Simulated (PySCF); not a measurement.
A species of formula C6H10OSi has this rotational fingerprint, computed with CAM-B3LYP/def2-SVPD in PySCF (dipole) on a GFN2-xTB geometry, gas phase:

- Rotational constants: A = 3093, B = 1039, C = 862.0 MHz
- Dipole components: |μa| = 1.37 D, |μb| = 0.53 D, |μc| = 0.40 D
- Inertial defect: -63.72 u·Å²
- κ: -0.84

Task: Which candidate fits, each taken in the one conformer that was computed?
A. `[CH:1]#[C:2][CH2:3][C@H:4]1[CH2:5][CH2:6][O:7][SiH2:8]1` with C2–C3–C4–C5 64°, C3–C4–C5–C6 160°, C4–C5–C6–O7 -39°, C5–C6–O7–Si8 24°, C6–O7–Si8–C4 -2°
B. `[CH3:1][CH2:2][c:3]1[cH:4][o:5][c:6]([SiH3:7])[cH:8]1` with C1–C2–C3–C4 91°
C. `[CH3:1][O:2][Si:3]1([CH3:4])[CH:5]=[CH:6][CH:7]=[CH:8]1` with C1–O2–Si3–C4 180°
D. `[CH2:1]=[CH:2]/[CH:3]=[CH:4]\[CH:5]=[CH:6]/[O:7][SiH3:8]` with C1–C2–C3–C4 180°, C3–C4–C5–C6 180°, C5–C6–O7–Si8 180°
E. `[CH3:1][CH2:2][c:3]1[cH:4][cH:5][o:6][c:7]1[SiH3:8]` with C1–C2–C3–C4 -95°
F. `C([C@H]1[C@@H](C)O[SiH2]1)#CC`

Result: F. It is CC#C[C@@H]1[SiH2]O[C@@H]1C, an asymmetric top, point group C1. The candidates at the same level (rigid rotor, commonest isotopes):

```json
{"SMILES": "CO[Si]1(C)C=CC=C1", "A (MHz)": "2289", "B (MHz)": "1504", "C (MHz)": "1228", "μa (D)": "0.58", "μb (D)": "0.64", "μc (D)": "0.00", "Δ (u·Å²)": "-145.33", "point group": "Cs", "rotor": "asymmetric top"}
{"SMILES": "CCc1ccoc1[SiH3]", "A (MHz)": "1888", "B (MHz)": "1735", "C (MHz)": "980.3", "μa (D)": "1.20", "μb (D)": "0.06", "μc (D)": "0.17", "Δ (u·Å²)": "-43.57", "point group": "C1", "rotor": "asymmetric top"}
{"SMILES": "CC#C[C@@H]1[SiH2]O[C@@H]1C", "A (MHz)": "3093", "B (MHz)": "1039", "C (MHz)": "862.0", "μa (D)": "1.37", "μb (D)": "0.53", "μc (D)": "0.40", "Δ (u·Å²)": "-63.72", "point group": "C1", "rotor": "asymmetric top"}
{"SMILES": "CCc1coc([SiH3])c1", "A (MHz)": "4796", "B (MHz)": "846.8", "C (MHz)": "770.6", "μa (D)": "1.19", "μb (D)": "0.50", "μc (D)": "0.22", "Δ (u·Å²)": "-46.38", "point group": "C1", "rotor": "near-prolate asymmetric top"}
{"SMILES": "C=C/C=C\\C=C/O[SiH3]", "A (MHz)": "10045", "B (MHz)": "507.2", "C (MHz)": "485.4", "μa (D)": "1.40", "μb (D)": "0.70", "μc (D)": "0.00", "Δ (u·Å²)": "-5.72", "point group": "Cs", "rotor": "near-prolate asymmetric top"}
{"SMILES": "C#CC[C@H]1CCO[SiH2]1", "A (MHz)": "3867", "B (MHz)": "1025", "C (MHz)": "850.2", "μa (D)": "0.86", "μb (D)": "0.10", "μc (D)": "0.19", "Δ (u·Å²)": "-29.15", "point group": "C1", "rotor": "asymmetric top"}
```

`CO[Si]1(C)C=CC=C1` has B 45 % too high; `CCc1coc([SiH3])c1` has A 55 % too high; `CCc1ccoc1[SiH3]` has B 67 % too high; `C=C/C=C\C=C/O[SiH3]` has A 225 % too high; `C#CC[C@H]1CCO[SiH2]1` has A 25 % too high. No structure here is proved a minimum.

Run times: 6 timed runs behind this (TDDFT CAM-B3LYP/def2-SVPD; inputs of 18 atoms) needed 34 s to 2.8 min of wall time each (median 1.9 min), on one thread of various AMD EPYC, Arm Neoverse and Intel Xeon processors. The hosts were shared with other jobs.
